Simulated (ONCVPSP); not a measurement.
# What the settings do to the ONCV potential of nobelium (No)

Base potential:

No, optimised norm-conserving Vanderbilt (ONCV), made with ONCVPSP 4.0.1 (LDA (Perdew-Wang 92), fully relativistic). Core [Xe] 4f14 5d10 5f13, reference 6s2 6p6 6d1 7s1 (charge +1). Waves: 6s+7s: rc 1.85 bohr, ncon 4, nbas 7, qcut 5.7 1/bohr, 3 projectors, debl 2.9 Ha; 6p: rc 2.20 bohr, ncon 4, nbas 7, qcut 7.2 1/bohr, 2 projectors, debl 0.5 Ha; 6d: rc 3.05 bohr, ncon 4, nbas 8, qcut 5.7 1/bohr, 2 projectors, debl 3.3 Ha. Local part: polynomial inside 1.40 bohr (lpopt 5, dvloc0 3 Ha). Core correction: Teter function, fcfact 4, rcfact 1.5.

Open shells are filled in proportion to 2j + 1.

In the p channel the program set the typed energies aside and used -1.195, 0.250 Ha (j = l + 1/2; the other j can differ).

Cutoffs, loose and tight: the cutoffs (Ha) at which the residual kinetic energy of the hardest occupied pseudo-wave falls to 1 and 0.1 mHa per electron. They do not see the model core or the augmentation charge, which bear on the density cutoff. Test errors are all-electron minus pseudo excitation energies from the reference, over the configurations 6s2 6p6 6d1 7s2; 6s2 6p6 6d1 7s0; 6s2 6p6 6d0 7s0; 6s2 6p6 6d0 7s2. A dash means not determined; rows that change the core or the reference have their own tests.

| change | outcome | cutoff, loose | cutoff, tight | bound ghosts | GHOST(+) flags above zero | largest test error (meV) |
| --- | --- | --- | --- | --- | --- | --- |
| base | generated, projector energies reset by the program | 14 Ha | 20 Ha | none | s, p3/2 | -96 |
| core correction Teter function, fcfact 4, rcfact 0.98 | generated, projector energies reset by the program | 14 Ha | 20 Ha | none | s, p3/2 | +15 |
| core correction Teter function, fcfact 4, rcfact 1.1 | generated, projector energies reset by the program | 14 Ha | 20 Ha | none | s, p3/2 | +15 |
| core correction Teter function, fcfact 4, rcfact 1.22 | generated, projector energies reset by the program | 14 Ha | 20 Ha | none | s, p3/2 | +15 |
| core correction Teter function, fcfact 4, rcfact 1.36 | generated, projector energies reset by the program | 14 Ha | 20 Ha | none | s, p3/2 | -37 |
| core correction Teter function, fcfact 4, rcfact 1.52 | generated, projector energies reset by the program | 14 Ha | 20 Ha | none | s, p3/2 | -109 |
| core correction Teter function, fcfact 4, rcfact 1.64 | generated, projector energies reset by the program | 14 Ha | 20 Ha | none | s, p3/2 | -205 |
| core correction Teter function, fcfact 4, rcfact 1.8 | generated, projector energies reset by the program | 14 Ha | 20 Ha | none | s, p3/2 | -384 |

(1) What comes out with this change to the base: core correction Teter function, fcfact 4, rcfact 2.06?

(2) What comes out with this change to the base: core correction Teter function, fcfact 4, rcfact 1.86?

Results:

(1) outcome: generated, projector energies reset by the program; cutoff, loose: 14 Ha; cutoff, tight: 20 Ha; bound ghosts: none; GHOST(+) flags above zero: s, p3/2; largest test error (meV): -724.

(2) outcome: generated, projector energies reset by the program; cutoff, loose: 14 Ha; cutoff, tight: 20 Ha; bound ghosts: none; GHOST(+) flags above zero: s, p3/2; largest test error (meV): -463.

Reading the sweep of the rcfact (base included, trends over the rows without a ghost): The loose cutoff stays near 14 Ha. The median size of the test errors (rows with all tests solved) is not monotonic: lowest 5.2 meV at 0.98, highest 95.4 meV at 2.06.

Cost: 6 timed runs behind this needed 6.5 to 6.6 s of wall time each (median 6.5 s), on one thread (processor not recorded).
